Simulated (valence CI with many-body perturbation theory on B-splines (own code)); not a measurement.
The numbers below are computed, except where a source is named.
# Sensitivity of CI+MBPT for Es LXXVII

Level of theory: valence CI with perturbative core correlation (CI+MBPT): five valence electrons over a frozen Dirac-Fock core [Ar], a basis of 6 s, 6 p, 5 d, 5 f, 1 g functions for each j, with the one-electron correlation potential Σ1 (screened to all orders), the two-electron term Σ2, the three-electron term Σ3, Breit, model QED; selected single and double excitations, second order for the rest, scaled by the run's own slope (own B-spline code, finite nucleus).

No measured spectrum was set against this ion. As an estimate, large intervals hold to a few tenths of a per cent, small ones and those within an open d or f shell to about a per cent. The list stops below the first excitations out of the core. Only levels of the ground parity were solved; by the run's estimate the other parity begins above the list, which can be wrong where configurations are misplaced.

The reference run has the lowest level (3d3/2^4 3d5/2) J=5/2 and an ionisation energy of 9908.21 eV. Its largest variational space holds 10000 state functions.

Levels are named by their leading jj configuration (3d3/2^4 stands for four electrons in 3d with j = 3/2), which in mixed levels can hold well under half, so a name can repeat and another be missing. Letters in brackets count levels of one name in rising energy.

Changed runs:
A. orbitals per symmetry with explicit Σ2 and valence Breit (the others get mean screening factors) 5 → 4
B. size limit of the variational space 10000 → 1500; second order for the rest on → off
C. correlating orbitals by l 3 3 3 3 1 → 4 4 3 0 0; factor on the speed of light 1 → 100; QED terms on → off
D. scale of Σ1 1 → -1 (bad on purpose)

Excitation energies of the reference run in cm⁻¹, and shifts in cm⁻¹:

```
                      Level  Reference         A      B       D
(3d3/2^3 3d5/2^2) J=5/2 [a]    2118280       -45  +1354  -10688
   (3d3/2^3 3d5/2^2) J=11/2    2233500      -113  -2164  -10664
(3d3/2^3 3d5/2^2) J=7/2 [a]    2236420       -57   -259  -10702
(3d3/2^3 3d5/2^2) J=3/2 [a]    2272630       -10  -1570  -10755
    (3d3/2^3 3d5/2^2) J=9/2    2316540       -66   -656  -10744
(3d3/2^3 3d5/2^2) J=5/2 [b]    2374310       -37  +2162  -10802
(3d3/2^3 3d5/2^2) J=7/2 [b]    2419290       -24   +149  -10810
    (3d3/2^3 3d5/2^2) J=1/2    2449750      +0.7  -3198  -10925
(3d3/2^3 3d5/2^2) J=3/2 [b]    2665060       +88  -1008  -11042
     Ionisation energy (eV)    9908.21  +0.00096  -0.56   -4.30
```

Run C ends with another lowest level, (3d3/2^2 3d5/2^3) J=5/2, and an ionisation energy of 9957.58 eV.

Cost: 5 timed runs behind this took 12 to 17 s of wall time each (median 15 s), on one thread of Arm Neoverse V2. The hosts were shared, so the times are rough.
